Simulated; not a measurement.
Results of a calculation; reference values are marked as such.
Mc, configuration [Rn] 5f14 6d10 7s2 7p3 (a chosen configuration; the ground configuration is not known). Level of theory: Dirac Kohn-Sham, XLYP, spin-unpolarised, spherical densities, finite nucleus; open shells are shared between the two j in proportion to 2j + 1; Fermi nuclear charge, rms radius 6.1 fm (estimated from 0.836 A^(1/3) + 0.57 fm) (a radial shooting solver on a logarithmic mesh with Libxc functionals).

Unscreened Slater integrals over Kohn-Sham orbitals (cm^-1). Large and small components are both included.

| integral | value |
|---|---|
| F0(7p3/2,7p3/2) | 54385 |
| F2(7p3/2,7p3/2) | 28649 |
| F0(7p3/2,7p1/2) | 62921 |
| G2(7p3/2,7p1/2) | 26244 |
| F0(7p3/2,7s1/2) | 65880 |
| G1(7p3/2,7s1/2) | 24882 |
| F0(7p3/2,6d5/2) | 68586 |
| F2(7p3/2,6d5/2) | 20482 |
| G1(7p3/2,6d5/2) | 8026.2 |
| G3(7p3/2,6d5/2) | 6499.5 |
| F0(7p1/2,7p1/2) | 79010 |
| F0(7p1/2,7s1/2) | 85961 |
| G1(7p1/2,7s1/2) | 56942 |
| F0(7p1/2,6d5/2) | 93549 |
| G3(7p1/2,6d5/2) | 21207 |
| F0(7s1/2,7s1/2) | 95522 |
| F0(7s1/2,6d5/2) | 107340 |
| G2(7s1/2,6d5/2) | 38150 |
| F0(6d5/2,6d5/2) | 130150 |
| F2(6d5/2,6d5/2) | 69507 |
| F4(6d5/2,6d5/2) | 46844 |

The calculation behind this took 0.24 s of wall time on one thread of Arm Neoverse V2. The host was shared, so the time is rough.
